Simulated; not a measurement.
Problem. Md3+, 98 electrons, occupied as [Rn] 5f12. All-electron calculation, Dirac Kohn-Sham, PBE, spin-unpolarised, spherical densities, point nucleus; open shells are shared between the two j in proportion to 2j + 1; speed of light set to 685.18 atomic units (5 times the physical value, a model run). Program: a radial shooting solver on a logarithmic mesh with Libxc functionals. Some entries of the table are withheld. Estimate them.

| orbital | occ. | eigenvalue (eV) | <r^2> (bohr^2) | <1/r> (bohr^-1) |
|---|---|---|---|---|
| 1s1/2 | 2 | -122663.4 | 0.0002952 | (1) |
| 2s1/2 | 2 | -21764.08 | 0.004493 | 24.24 |
| 2p1/2 | 2 | -21122.78 | 0.003283 | 24.28 |
| 2p3/2 | 4 | -20958.40 | 0.003328 | 24.02 |
| 3s1/2 | 2 | -5670.229 | 0.02676 | 9.597 |
| 3p1/2 | 2 | -5350.754 | (2) | 9.566 |
| 3p3/2 | 4 | -5312.816 | (3) | 9.495 |
| 3d3/2 | 4 | -4719.323 | 0.01836 | 9.456 |
| 3d5/2 | 6 | -4708.695 | 0.01842 | 9.434 |
| 4s1/2 | 2 | -1516.586 | 0.1165 | 4.421 |
| 4p1/2 | 2 | -1364.211 | 0.1157 | 4.349 |
| 4p3/2 | 4 | -1353.960 | 0.1166 | 4.324 |
| 4d3/2 | 4 | -1070.122 | 0.1130 | (4) |
| 4d5/2 | 6 | -1067.465 | 0.1133 | (5) |
| 4f5/2 | 6 | -671.0816 | 0.1009 | 3.974 |
| 4f7/2 | 8 | -670.2528 | 0.1010 | 3.971 |
| 5s1/2 | 2 | -352.6043 | 0.4689 | 2.109 |
| 5p1/2 | 2 | -289.9870 | 0.5032 | 2.021 |
| 5p3/2 | 4 | -287.3477 | 0.5073 | 2.010 |
| 5d3/2 | 4 | -176.5361 | 0.6058 | (6) |
| 5d5/2 | 6 | -175.9530 | 0.6076 | (7) |
| 6s1/2 | 2 | -67.7248 | 2.365 | 0.8843 |
| 6p1/2 | 2 | -50.1266 | 2.947 | 0.7874 |
| 6p3/2 | 4 | -49.7290 | 2.977 | 0.7829 |
| 5f5/2 | 5.14286 | (8) | (9) | 1.360 |
| 5f7/2 | 6.85714 | (10) | (11) | 1.359 |
| 6d3/2 | 0 | -24.7903 | 5.633 | 0.5632 |
| 6d5/2 | 0 | -24.7416 | 5.652 | 0.5621 |
| 7s1/2 | 0 | -20.9547 | 12.21 | 0.3773 |

Solution. 
(1) 1s1/2 <1/r> (bohr^-1): 101.5
(2) 3p1/2 <r^2> (bohr^2): 0.02428
(3) 3p3/2 <r^2> (bohr^2): 0.02450
(4) 4d3/2 <1/r> (bohr^-1): 4.186
(5) 4d5/2 <1/r> (bohr^-1): 4.179
(6) 5d3/2 <1/r> (bohr^-1): 1.814
(7) 5d5/2 <1/r> (bohr^-1): 1.811
(8) 5f5/2 eigenvalue (eV): -44.2930
(9) 5f5/2 <r^2> (bohr^2): 1.112
(10) 5f7/2 eigenvalue (eV): -44.1874
(11) 5f7/2 <r^2> (bohr^2): 1.114

Cost: the calculation behind this took 0.23 s (wall time) on one thread (processor not recorded).
